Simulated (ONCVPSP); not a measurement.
**Building the ONCV potential for Bi (revPBE, scalar-relativistic).**

Bi, optimised norm-conserving Vanderbilt (ONCV), made with ONCVPSP 4.0.1 (revPBE, scalar-relativistic). Core [Kr] 4d10 4f14 5s2, reference 5p6 5d10 6s2 (charge +3). Waves: 6s: rc 1.70 bohr, ncon 5, nbas 10, qcut 4.8 1/bohr, 3 projectors, debl 3.1 Ha; 5p: rc 1.35 bohr, ncon 4, nbas 8, qcut 11.7 1/bohr, local; 5d: rc 1.80 bohr, ncon 4, nbas 9, qcut 8.8 1/bohr, 2 projectors, debl 3 Ha. Local part: the p channel. Core correction: none.

All-electron outer shells of the reference configuration (revPBE, scalar-relativistic, ld1.x):

```tsv
shell	level (eV)	outermost node (bohr)	outermost maximum (bohr)
4f	-180.60	–	0.34
5p	-123.77	0.48	0.86
5d	-54.77	0.51	1.03
6s	-39.86	0.98	1.81
```

(1) Does the generator finish with these settings?

Answers

(1) No. ONCVPSP 4.0.1 stopped with "ERROR pspot: first pseudo wave function has node, program will stop": the optimised pseudo-wave of the first projector has a node, so the radial equation cannot be inverted for a potential. It happened in the s channel.

Cost: the ONCVPSP run behind this lasted 0.65 s of wall time on one thread (processor not recorded).
